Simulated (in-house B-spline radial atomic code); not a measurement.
Successive ionisation energies of meitnerium; each step leads to the configuration of the next row (after the last: bare). Dirac energy differences include first-order Breit, QED and recoil terms. NIST's values go from ground level to ground level; the uncertainty of those that are theory runs from under 0.1 % in few-electron ions to several per cent in heavy many-electron ones. Computed with an all-electron radial atomic-structure program (B-spline basis): Dirac-Hartree-Fock, average of the configuration, finite nuclei.

For ions that NIST doesn't list, the configuration is carried over from the isoelectronic series.

```csv
ion,configuration,ionisation energy (eV),tabulated value (eV),computed minus tabulated (eV),highest orbital,largest mean radius (bohr)
Mt102+,[He] 2s2 2p3,41596.9,38300,3297,2p3/2,0.044468
Mt103+,[He] 2s2 2p2,42197.3,48500,-6303,2p3/2,0.044248
Mt104+,[He] 2s2 2p1,?,?,?,?,?
Mt105+,[He] 2s2,?,?,?,?,?
Mt106+,[He] 2s1,50924.0,-,-,2s1/2,0.040982
Mt107+,1s2,196398.6,196392,7,1s1/2,0.010287
Mt108+,1s1,199587.4,199605,-18,1s1/2,0.010232
```

Q: Fill in the row of Mt104+.

A: ionisation energy (eV): 42802.1; tabulated value (eV): 49400; computed minus tabulated (eV): -6598; highest orbital: 2p3/2; largest mean radius (bohr): 0.04403.

Q: Fill in the row of Mt105+.

A: ionisation energy (eV): 50299.8; tabulated value (eV): 50300; computed minus tabulated (eV): 0; highest orbital: 2s1/2; largest mean radius (bohr): 0.04113.

Q: Where is the largest jump?

A: From Mt106+ to Mt107+, by a factor of 3.86 (50924 to 196400 eV); the highest orbital goes from 2s1/2 to 1s1/2.

Where a p, d or f electron is removed, the computed value is a mean over both j, so it misses the tabulated one by a part of the spin-orbit splitting; averaging over terms and missing correlation add to the gap, relatively most at low charge.

Run times: 7 timed runs behind this took 0.07 to 0.3 s of wall time each (median 0.18 s), on one thread (processor not recorded).
